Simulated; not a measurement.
Problem. All-electron atom: Db6+ in [Rn] 5f13 (the NIST ground configuration). Method: scalar-relativistic Kohn-Sham, SCAN, spin-unpolarised, spherical densities, finite nucleus; meta-GGA in the generalised Kohn-Sham scheme; Fermi nuclear charge, rms radius 5.96 fm (estimated from 0.836 A^(1/3) + 0.57 fm); computed with a radial shooting solver on a logarithmic mesh with Libxc functionals. Some entries of the table are withheld. Estimate them.

| orbital | occ. | eigenvalue (hartree) | r(max) (bohr) | <1/r> (bohr^-1) |
|---|---|---|---|---|
| 1s | 2 | (1) | 0.006211 | 159.7 |
| 2s | 2 | -1177.820 | 0.03877 | 37.76 |
| 2p | 6 | -923.5190 | 0.03475 | 28.73 |
| 3s | 2 | -312.3382 | 0.1110 | 13.67 |
| 3p | 6 | -243.5645 | 0.1174 | (2) |
| 3d | 10 | -195.7527 | 0.09695 | 10.19 |
| 4s | 2 | -88.04409 | (3) | 5.986 |
| 4p | 6 | -65.67236 | 0.2699 | 5.046 |
| 4d | 10 | -47.36401 | 0.2725 | 4.534 |
| 4f | 14 | -29.51298 | 0.2318 | 4.186 |
| 5s | 2 | -23.24988 | 0.4964 | 2.793 |
| 5p | 6 | -15.98610 | 0.5607 | 2.347 |
| 5d | 10 | -9.52258 | 0.6195 | 1.993 |
| 6s | 2 | -5.71403 | 1.018 | 1.223 |
| 6p | 6 | -3.91080 | 1.224 | 0.9642 |
| 5f | 13 | -3.58767 | 0.7152 | 1.506 |

Solution. 
(1) 1s eigenvalue (hartree): -5948.427
(2) 3p <1/r> (bohr^-1): 11.20
(3) 4s r(max) (bohr): 0.2463

Timing: the run behind this took 0.25 s of wall time on one thread (processor not recorded).
